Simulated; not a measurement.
## Nudged elastic band run: C2H10SSi2

Input file:

```yaml
crystal:
  periodic: [false, false, false]
  atoms:
    - { symbol: C, position_ang: [-2.211433, -0.485018, -0.422611] }
    - { symbol: Si, position_ang: [-0.458686, -1.118151, -0.884928] }
    - { symbol: Si, position_ang: [1.119296, -0.566905, 0.792887] }
    - { symbol: C, position_ang: [1.255018, 1.34162, 1.029314] }
    - { symbol: S, position_ang: [1.932988, 2.256665, -0.495459] }
    - { symbol: H, position_ang: [-2.217282, 0.606757, -0.324055] }
    - { symbol: H, position_ang: [-2.932992, -0.76375, -1.198701] }
    - { symbol: H, position_ang: [-2.539806, -0.919557, 0.528383] }
    - { symbol: H, position_ang: [-0.038348, -0.51987, -2.206209] }
    - { symbol: H, position_ang: [-0.475552, -2.615149, -1.063824] }
    - { symbol: H, position_ang: [0.676481, -1.167069, 2.107541] }
    - { symbol: H, position_ang: [2.482158, -1.110693, 0.463271] }
    - { symbol: H, position_ang: [0.29599, 1.786707, 1.314731] }
    - { symbol: H, position_ang: [1.981549, 1.565076, 1.818313] }
    - { symbol: H, position_ang: [1.108819, 1.658436, -1.429152] }
basis:
  gaussian: { orbitals: "6-31G" }
hamiltonian:
  xc: r2scan
neb:
  order_check: false
  images: 7
  f_tol: 0.05
  max_iterations: 53
  final_atoms:
    - { symbol: C, position_ang: [-2.41604666, -0.67442074, -0.44216815] }
    - { symbol: Si, position_ang: [-0.7375013, -1.49920119, -0.89078338] }
    - { symbol: Si, position_ang: [1.01344687, -0.68842705, 0.48325081] }
    - { symbol: C, position_ang: [0.9563745, 1.16808544, 0.42181997] }
    - { symbol: S, position_ang: [2.4654874, 2.04976653, 0.58107823] }
    - { symbol: H, position_ang: [-2.35145019, 0.41312337, -0.56469454] }
    - { symbol: H, position_ang: [-3.21365, -1.04884506, -1.09421085] }
    - { symbol: H, position_ang: [-2.68699367, -0.89102997, 0.59759994] }
    - { symbol: H, position_ang: [-0.42004477, -1.22221673, -2.34032019] }
    - { symbol: H, position_ang: [-0.86663547, -2.99821466, -0.74461787] }
    - { symbol: H, position_ang: [0.86318446, -1.33222562, 1.85628384] }
    - { symbol: H, position_ang: [2.35464534, -1.15622666, -0.03023885] }
    - { symbol: H, position_ang: [0.05047093, 1.75055499, 0.56303084] }
    - { symbol: H, position_ang: [2.63127003, 2.85512812, 1.81055021] }
    - { symbol: H, position_ang: [2.33564252, 3.22324822, -0.177079] }
  initial_path:
    images:
      - { positions_ang: [[-2.211433, -0.485018, -0.422611], [-0.458686, -1.118151, -0.884928], [1.119296, -0.566905, 0.792887], [1.255018, 1.34162, 1.029314], [1.932988, 2.256665, -0.495459], [-2.217282, 0.606757, -0.324055], [-2.932992, -0.76375, -1.198701], [-2.539806, -0.919557, 0.528383], [-0.038348, -0.51987, -2.206209], [-0.475552, -2.615149, -1.063824], [0.676481, -1.167069, 2.107541], [2.482158, -1.110693, 0.463271], [0.29599, 1.786707, 1.314731], [1.981549, 1.565076, 1.818313], [1.108819, 1.658436, -1.429152]] }
      - { positions_ang: [[-2.18782848, -0.50748128, -0.41678822], [-0.46431844, -1.11647003, -0.88684264], [1.08201803, -0.57795168, 0.79499095], [1.22454744, 1.3122605, 1.04292783], [1.95242204, 2.19944787, -0.43274224], [-2.20893546, 0.59662143, -0.30222576], [-2.91585925, -0.75916285, -1.19807301], [-2.52354975, -0.9411101, 0.52051389], [-0.04078823, -0.48941042, -2.17776012], [-0.48072037, -2.6044682, -1.07970016], [0.63073259, -1.19390775, 2.09942409], [2.45359238, -1.12613613, 0.48421996], [0.22441868, 1.75999183, 1.26296257], [2.11646643, 1.69873176, 1.69706635], [1.11600239, 1.69814405, -1.37847251]] }
      - { positions_ang: [[-2.16422397, -0.52994456, -0.41096544], [-0.46995089, -1.11478906, -0.88875727], [1.04474005, -0.58899836, 0.7970949], [1.19407688, 1.28290099, 1.05654166], [1.97185608, 2.14223074, -0.37002548], [-2.20058892, 0.58648587, -0.28039652], [-2.89872649, -0.75457569, -1.19744501], [-2.50729349, -0.96266321, 0.51264478], [-0.04322846, -0.45895084, -2.14931124], [-0.48588874, -2.5937874, -1.09557632], [0.58498418, -1.2207465, 2.09130718], [2.42502675, -1.14157926, 0.50516893], [0.15284737, 1.73327666, 1.21119414], [2.25138387, 1.83238752, 1.57581971], [1.12318578, 1.73785209, -1.32779301]] }
      - { positions_ang: [[-2.14061945, -0.55240783, -0.40514266], [-0.47558333, -1.1131081, -0.89067191], [1.00746208, -0.60004505, 0.79919886], [1.16360632, 1.25354149, 1.0701555], [1.99129012, 2.08501362, -0.30730872], [-2.19224238, 0.5763503, -0.25856728], [-2.88159374, -0.74998854, -1.19681702], [-2.49103724, -0.98421631, 0.50477567], [-0.04566869, -0.42849126, -2.12086236], [-0.49105711, -2.5831066, -1.11145249], [0.53923577, -1.24758524, 2.08319027], [2.39646113, -1.15702239, 0.52611789], [0.08127605, 1.70656149, 1.15942571], [2.3863013, 1.96604328, 1.45457306], [1.13036917, 1.77756014, -1.27711352]] }
      - { positions_ang: [[-2.11701493, -0.57487111, -0.39931988], [-0.48121577, -1.11142713, -0.89258654], [0.97018411, -0.61109173, 0.80130281], [1.13313576, 1.22418199, 1.08376933], [2.01072416, 2.02779649, -0.24459196], [-2.18389585, 0.56621473, -0.23673804], [-2.86446099, -0.74540139, -1.19618903], [-2.47478098, -1.00576942, 0.49690656], [-0.04810892, -0.39803168, -2.09241348], [-0.49622548, -2.57242579, -1.12732865], [0.49348736, -1.27442399, 2.07507336], [2.36789551, -1.17246552, 0.54706685], [0.00970473, 1.67984633, 1.10765729], [2.52121873, 2.09969903, 1.33332641], [1.13755255, 1.81726819, -1.22643403]] }
      - { positions_ang: [[-2.19177286, -0.59975852, -0.41003195], [-0.54528715, -1.20837064, -0.89213575], [0.9809998, -0.63042556, 0.72178981], [1.08894545, 1.21015785, 0.91828199], [2.12441497, 2.033289, -0.03817441], [-2.22578443, 0.52794189, -0.31872716], [-2.95175824, -0.8212623, -1.17069448], [-2.52783415, -0.97708456, 0.52207991], [-0.14109288, -0.60407794, -2.15439016], [-0.58882798, -2.67887301, -1.03165095], [0.58591163, -1.2888744, 2.02037598], [2.36458297, -1.1684058, 0.40274043], [0.01989628, 1.69752349, 0.97150067], [2.54873156, 2.2885563, 1.45263236], [1.43707505, 2.1687632, -0.96409527]] }
      - { positions_ang: [[-2.2665308, -0.62464593, -0.42074402], [-0.60935853, -1.30531416, -0.89168496], [0.99181549, -0.64975939, 0.64227681], [1.04475513, 1.19613372, 0.75279465], [2.23810578, 2.03878151, 0.16824314], [-2.26767302, 0.48966905, -0.40071629], [-3.03905549, -0.89712322, -1.14519994], [-2.58088733, -0.9483997, 0.54725325], [-0.23407685, -0.8101242, -2.21636684], [-0.68143048, -2.78532023, -0.93597326], [0.67833591, -1.30332481, 1.9656786], [2.36127042, -1.16434609, 0.258414], [0.03008783, 1.71520066, 0.83534406], [2.57624438, 2.47741358, 1.57193831], [1.73659754, 2.52025821, -0.70175652]] }
      - { positions_ang: [[-2.34128873, -0.64953333, -0.43145609], [-0.67342991, -1.40225767, -0.89123417], [1.00263118, -0.66909322, 0.56276381], [1.00056482, 1.18210958, 0.58730731], [2.35179659, 2.04427402, 0.37466068], [-2.30956161, 0.45139621, -0.48270541], [-3.12635275, -0.97298414, -1.11970539], [-2.6339405, -0.91971483, 0.5724266], [-0.32706081, -1.01617047, -2.27834352], [-0.77403297, -2.89176744, -0.84029556], [0.77076019, -1.31777521, 1.91098122], [2.35795788, -1.16028637, 0.11408757], [0.04027938, 1.73287782, 0.69918745], [2.60375721, 2.66627085, 1.69124426], [2.03612003, 2.87175321, -0.43941776]] }
      - { positions_ang: [[-2.41604666, -0.67442074, -0.44216815], [-0.7375013, -1.49920119, -0.89078338], [1.01344687, -0.68842705, 0.48325081], [0.9563745, 1.16808544, 0.42181997], [2.4654874, 2.04976653, 0.58107823], [-2.35145019, 0.41312337, -0.56469454], [-3.21365, -1.04884506, -1.09421085], [-2.68699367, -0.89102997, 0.59759994], [-0.42004477, -1.22221673, -2.34032019], [-0.86663547, -2.99821466, -0.74461787], [0.86318446, -1.33222562, 1.85628384], [2.35464534, -1.15622666, -0.03023885], [0.05047093, 1.75055499, 0.56303084], [2.63127003, 2.85512812, 1.81055021], [2.33564252, 3.22324822, -0.177079]] }
```

Command:

```bash
$ dft run input.yaml --threads 2 --pin off --max-ram 3072MiB --backend cpu --events-out ev --progress --plain --runs-dir out
```

Output, in part (warnings, iteration lines, the closing report on the highest movable image, with atoms numbered from 0):

```
NEB end point (image 0): max|allowed force component| = 1.867e-2 eV/Å (the criterion of neb.relax_end_points is 1.000e-2)
NEB end point (image 8): max|allowed force component| = 1.621e-2 eV/Å (the criterion of neb.relax_end_points is 1.000e-2)
NEB iter   1: max|band force component| = 1.011e1 eV/Å  barrier→ = 7.9495 eV  barrier← = 4.3431 eV  Δτ_max = 0.2000 Å  (249 SCF iters)
NEB iter   2: max|band force component| = 4.323e0 eV/Å  barrier→ = 5.4792 eV  barrier← = 1.8727 eV  Δτ_max = 0.2000 Å  (194 SCF iters)
NEB iter   3: max|band force component| = 3.924e0 eV/Å  barrier→ = 4.3388 eV  barrier← = 0.7324 eV  Δτ_max = 0.2000 Å  (194 SCF iters)
NEB iter   4: max|band force component| = 3.873e0 eV/Å  barrier→ = 3.9886 eV  barrier← = 0.3822 eV  Δτ_max = 0.2000 Å  (195 SCF iters)
NEB iter   5: max|band force component| = 2.427e0 eV/Å  barrier→ = 4.3463 eV  barrier← = 0.7399 eV  Δτ_max = 0.1957 Å  (190 SCF iters)
NEB iter   6: max|band force component| = 2.307e0 eV/Å  barrier→ = 4.7362 eV  barrier← = 1.1298 eV  Δτ_max = 0.2000 Å  (197 SCF iters)
NEB iter   7: max|band force component| = 2.056e0 eV/Å  barrier→ = 4.7084 eV  barrier← = 1.1020 eV  Δτ_max = 0.2000 Å  (197 SCF iters)
NEB iter   8: max|band force component| = 2.219e0 eV/Å  barrier→ = 4.4314 eV  barrier← = 0.8250 eV  Δτ_max = 0.0995 Å  (197 SCF iters)
NEB iter   9: max|band force component| = 8.445e-1 eV/Å  barrier→ = 4.2115 eV  barrier← = 0.6051 eV  Δτ_max = 0.1983 Å  (195 SCF iters)
NEB iter  10: max|band force component| = 1.623e0 eV/Å  barrier→ = 4.5236 eV  barrier← = 0.9171 eV  Δτ_max = 0.1004 Å  (195 SCF iters)
NEB iter  11: max|band force component| = 8.715e-1 eV/Å  barrier→ = 4.4966 eV  barrier← = 0.8902 eV  Δτ_max = 0.1018 Å  (185 SCF iters)
NEB iter  12: max|band force component| = 5.582e-1 eV/Å  barrier→ = 4.4196 eV  barrier← = 0.8131 eV  Δτ_max = 0.1021 Å  (185 SCF iters)
NEB iter  13: max|band force component| = 9.150e-1 eV/Å  barrier→ = 4.1544 eV  barrier← = 0.5480 eV  Δτ_max = 0.0501 Å  (187 SCF iters)
NEB iter  14: max|band force component| = 2.524e0 eV/Å  barrier→ = 3.9744 eV  barrier← = 0.3679 eV  CI = image 4  Δτ_max = 0.1011 Å  (178 SCF iters)
NEB iter  15: max|band force component| = 2.307e0 eV/Å  barrier→ = 4.2907 eV  barrier← = 0.6843 eV  CI = image 4  Δτ_max = 0.1979 Å  (186 SCF iters)
NEB iter  16: max|band force component| = 1.186e0 eV/Å  barrier→ = 4.5686 eV  barrier← = 0.9622 eV  CI = image 4  Δτ_max = 0.1997 Å  (197 SCF iters)
NEB iter  17: max|band force component| = 4.028e-1 eV/Å  barrier→ = 4.5203 eV  barrier← = 0.9139 eV  CI = image 4  Δτ_max = 0.1986 Å  (192 SCF iters)
NEB iter  18: max|band force component| = 2.634e-1 eV/Å  barrier→ = 4.5028 eV  barrier← = 0.8964 eV  CI = image 4  Δτ_max = 0.1987 Å  (191 SCF iters)
NEB iter  19: max|band force component| = 2.353e-1 eV/Å  barrier→ = 4.4903 eV  barrier← = 0.8839 eV  CI = image 4  Δτ_max = 0.1977 Å  (180 SCF iters)
NEB iter  20: max|band force component| = 1.662e-1 eV/Å  barrier→ = 4.4762 eV  barrier← = 0.8698 eV  CI = image 4  Δτ_max = 0.1605 Å  (186 SCF iters)
NEB iter  21: max|band force component| = 1.876e-1 eV/Å  barrier→ = 4.4548 eV  barrier← = 0.8484 eV  CI = image 4  Δτ_max = 0.1969 Å  (189 SCF iters)
NEB iter  22: max|band force component| = 2.203e-1 eV/Å  barrier→ = 4.4448 eV  barrier← = 0.8384 eV  CI = image 4  Δτ_max = 0.0994 Å  (189 SCF iters)
NEB iter  23: max|band force component| = 2.274e-1 eV/Å  barrier→ = 4.4270 eV  barrier← = 0.8206 eV  CI = image 4  Δτ_max = 0.0997 Å  (190 SCF iters)
NEB iter  24: max|band force component| = 1.866e-1 eV/Å  barrier→ = 4.4197 eV  barrier← = 0.8133 eV  CI = image 4  Δτ_max = 0.1001 Å  (190 SCF iters)
NEB iter  25: max|band force component| = 2.277e-1 eV/Å  barrier→ = 4.4141 eV  barrier← = 0.8077 eV  CI = image 4  Δτ_max = 0.1002 Å  (190 SCF iters)
NEB iter  26: max|band force component| = 2.443e-1 eV/Å  barrier→ = 4.4098 eV  barrier← = 0.8034 eV  CI = image 4  Δτ_max = 0.1006 Å  (186 SCF iters)
NEB iter  27: max|band force component| = 2.137e-1 eV/Å  barrier→ = 4.4068 eV  barrier← = 0.8004 eV  CI = image 4  Δτ_max = 0.1983 Å  (189 SCF iters)
NEB iter  28: max|band force component| = 1.696e-1 eV/Å  barrier→ = 4.4036 eV  barrier← = 0.7972 eV  CI = image 4  Δτ_max = 0.1988 Å  (186 SCF iters)
NEB iter  29: max|band force component| = 6.867e-1 eV/Å  barrier→ = 4.4010 eV  barrier← = 0.7946 eV  CI = image 4  Δτ_max = 0.1001 Å  (183 SCF iters)
NEB iter  30: max|band force component| = 9.688e-1 eV/Å  barrier→ = 4.3977 eV  barrier← = 0.7912 eV  CI = image 4  Δτ_max = 0.1992 Å  (180 SCF iters)
NEB iter  31: max|band force component| = 1.538e0 eV/Å  barrier→ = 4.3971 eV  barrier← = 0.7907 eV  CI = image 4  Δτ_max = 0.1986 Å  (188 SCF iters)
NEB iter  32: max|band force component| = 1.769e0 eV/Å  barrier→ = 4.3962 eV  barrier← = 0.7898 eV  CI = image 4  Δτ_max = 0.2000 Å  (189 SCF iters)
NEB iter  33: max|band force component| = 1.492e0 eV/Å  barrier→ = 4.3954 eV  barrier← = 0.7890 eV  CI = image 4  Δτ_max = 0.2000 Å  (180 SCF iters)
NEB iter  34: max|band force component| = 1.048e0 eV/Å  barrier→ = 4.3951 eV  barrier← = 0.7887 eV  CI = image 4  Δτ_max = 0.1998 Å  (184 SCF iters)
NEB iter  35: max|band force component| = 7.267e-1 eV/Å  barrier→ = 4.3950 eV  barrier← = 0.7886 eV  CI = image 4  Δτ_max = 0.2000 Å  (170 SCF iters)
NEB iter  36: max|band force component| = 2.391e-1 eV/Å  barrier→ = 4.3950 eV  barrier← = 0.7886 eV  CI = image 4  Δτ_max = 0.2000 Å  (164 SCF iters)
NEB iter  37: max|band force component| = 3.360e-1 eV/Å  barrier→ = 4.3950 eV  barrier← = 0.7886 eV  CI = image 4  Δτ_max = 0.2000 Å  (171 SCF iters)
NEB iter  38: max|band force component| = 5.619e-1 eV/Å  barrier→ = 4.3949 eV  barrier← = 0.7885 eV  CI = image 4  Δτ_max = 0.1976 Å  (165 SCF iters)
NEB iter  39: max|band force component| = 2.234e-1 eV/Å  barrier→ = 4.3949 eV  barrier← = 0.7885 eV  CI = image 4  Δτ_max = 0.1067 Å  (167 SCF iters)
NEB iter  40: max|band force component| = 1.395e-1 eV/Å  barrier→ = 4.3949 eV  barrier← = 0.7885 eV  CI = image 4  Δτ_max = 0.2000 Å  (162 SCF iters)
NEB iter  41: max|band force component| = 2.489e-1 eV/Å  barrier→ = 4.3949 eV  barrier← = 0.7885 eV  CI = image 4  Δτ_max = 0.0995 Å  (164 SCF iters)
NEB iter  42: max|band force component| = 1.232e-1 eV/Å  barrier→ = 4.3949 eV  barrier← = 0.7885 eV  CI = image 4  Δτ_max = 0.1669 Å  (162 SCF iters)
NEB iter  43: max|band force component| = 6.863e-2 eV/Å  barrier→ = 4.3949 eV  barrier← = 0.7885 eV  CI = image 4  Δτ_max = 0.0246 Å  (149 SCF iters)
NEB iter  44: max|band force component| = 3.893e-2 eV/Å  barrier→ = 4.3949 eV  barrier← = 0.7885 eV  CI = image 4  Δτ_max = 0.0000 Å  (328 SCF iters)
Total energy: -28815.60240867 eV, -1058.9538566018 hartree
Atom 0 at    -2.359772    -0.743586    -0.488592 Å, force    -0.000024    -0.000387    -0.000122 eV/Å
Atom 1 at    -0.569273    -1.330685    -0.873160 Å, force     0.000291    -0.000270    -0.000081 eV/Å
Atom 2 at     0.931467    -0.627107     0.833599 Å, force     0.000563     0.003019     0.000596 eV/Å
Atom 3 at     1.139527     1.229419     1.345620 Å, force    -0.004311    -0.001041    -0.000113 eV/Å
Atom 4 at     2.069742     2.147361    -0.584701 Å, force     0.002325    -0.000812    -0.000235 eV/Å
Atom 5 at    -2.390105     0.346484    -0.377168 Å, force     0.000028    -0.000040     0.000313 eV/Å
Atom 6 at    -3.042072    -1.027995    -1.297395 Å, force     0.000160     0.000121    -0.000054 eV/Å
Atom 7 at    -2.718863    -1.194256     0.443526 Å, force    -0.000063    -0.000150    -0.000015 eV/Å
Atom 8 at    -0.135631    -0.751862    -2.200593 Å, force    -0.000199     0.000146    -0.000276 eV/Å
Atom 9 at    -0.557633    -2.834193    -1.031481 Å, force     0.000087     0.000203    -0.000351 eV/Å
Atom 10 at     0.478585    -1.235999     2.145820 Å, force     0.000351     0.000996    -0.000264 eV/Å
Atom 11 at     2.308635    -1.181987     0.546758 Å, force     0.000052    -0.000493    -0.000067 eV/Å
Atom 12 at     0.155005     1.758520     1.276526 Å, force     0.002841    -0.000044     0.001319 eV/Å
Atom 13 at     2.892491     1.948585     0.521867 Å, force    -0.000600    -0.001074    -0.001028 eV/Å
Atom 14 at     1.776097     3.446399    -0.231124 Å, force    -0.001500    -0.000174     0.000379 eV/Å
Dipole moment:    -0.002200     0.623889    -0.200085 e Å
```

The run converged. Beside the main top the profile has a ripple of under 15 meV (maxima at images 1, 4), which may be a very shallow well or noise. Neighbouring images differ by up to 4.4 eV, so the band resolves the path poorly. A vibrational analysis at the climbing image gives one clearly imaginary mode, 792i cm⁻¹: a first-order saddle point. The orbitals stay closed-shell, which can raise the energy where a bond breaks towards radicals; this wasn't checked here. Limits of this set-up: no polarisation functions.

Final band (atoms are numbered from 1 in the order of the input):

| image | path coordinate (Å) | energy (kcal/mol) | C4–H14 (Å) | S5–H14 (Å) |
| --- | --- | --- | --- | --- |
| 0 | 0.00 | 0.0 | 1.10 | 2.42 |
| 1 | 1.64 | 0.3 | 1.10 | 2.41 |
| 2 | 3.27 | 0.0 | 1.09 | 2.49 |
| 3 | 4.91 | 0.0 | 1.10 | 2.47 |
| 4 | 6.54 | 101.3 | 2.07 | 1.39 |
| 5 | 7.60 | 85.9 | 2.69 | 1.48 |
| 6 | 8.65 | 83.8 | 2.59 | 1.42 |
| 7 | 9.70 | 83.5 | 2.68 | 1.45 |
| 8 | 10.76 | 83.2 | 2.75 | 1.48 |

The run took 18 min on 2 threads of Intel(R) Xeon(R) Platinum 8488C (Sapphire Rapids), with other jobs on the host, peak memory 0.23 GiB.
